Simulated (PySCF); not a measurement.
Si3GeH8O3

Si3GeH8O3 is a molecule, neutral, singlet. The structure, one conformer, was relaxed in the gas phase by PBE0-D3(BJ)/def2-SVP. No frequency run checks that it is a minimum.

SMILES: [GeH3][SiH]1O[SiH2]O[SiH2]O1

Coordinates in Å:
```
O1     -0.230   -0.787    1.273
Si2    -1.536    0.190    1.608
O3     -2.076    0.809    0.163
Si4    -1.620    0.558   -1.416
O5     -0.321   -0.483   -1.396
Si6     0.592   -1.102   -0.144
Ge7     2.685    0.023   -0.084
H8     -2.607   -0.623    2.238
H9     -1.110    1.308    2.490
H10    -1.217    1.853   -2.021
H11    -2.736   -0.070   -2.169
H12     0.707   -2.575   -0.319
H13     2.438    1.541    0.017
H14     3.503   -0.253   -1.360
H15     3.518   -0.415    1.135
```

Shieldings: GIAO PBE0/pcSseg-1. Shifts are against computed references at the same level: H TMS (σ 31.27 ppm), Si TMS (σ 352.0 ppm). Core levels by delta-SCF with SCAN, pcX-2 on the ionised atom and pcseg-1 elsewhere, spin-free X2C (2p3/2 is the spin-free 2p value less a third of a first-order spin-orbit splitting); from the vacuum level, for chosen atoms.

Give the shieldings and core levels atom by atom.


```csv
atoms,bonded to,σ (ppm),δ (ppm),core level (eV)
O1,2 Si,237.6,-,1s 537.95
Si2,2 O + 2 H,384.7,-32.7,2p3/2 108.20
O3,2 Si,250.2,-,1s 538.10
Si4,2 O + 2 H,384.6,-32.6,-
O5,2 Si,237.6,-,1s 537.96
Si6,1 Ge + 2 O + 1 H,355.3,-3.3,2p3/2 107.88
Ge7,1 Si + 3 H,1685.0,-,-
H8,1 Si,26.03,5.24,-
H9,1 Si,26.05,5.22,-
H10,1 Si,26.04,5.23,-
H11,1 Si,26.04,5.23,-
H12,1 Si,25.38,5.89,-
H13 H14 H15,1 Ge,27.79,3.48,-
```

Values are those of this one static structure, with the three H of a rotating XH3 group averaged; atoms that internal rotation interchanges would show their mean in an NMR spectrum.

Which of Si2, Si6 holds its core electrons tightest, and by how much against the loosest?

Si2 (bonded to 2 O + 2 H), by 0.32 eV over Si6 (bonded to 1 Ge + 2 O + 1 H).

By CAM-B3LYP/def2-SVPD (TDDFT singlets, Tamm-Dancoff triplets, ionisation by delta-SCF), where does absorption start, and what does vertical ionisation take?

The lowest singlet lies at 6.63 eV (f 0.011), the strongest of the first 6 at 7.78 eV (f 0.270), the lowest triplet at 6.02 eV; vertical ionisation takes 9.75 eV.

Shieldings and excitations lack spin-orbit coupling, which matters at and next to atoms heavier than Zn.

Time and hardware: 3 timed runs behind this (inputs of 15 atoms) took 76 s to 6.4 min of wall time each, on one thread of Arm Neoverse N1. Among them: PBE0/pcSseg-1 NMR shielding, 76 s; TDDFT CAM-B3LYP/def2-SVPD, 6.4 min. Each time covers all that its run computed. The hosts were shared with other jobs.
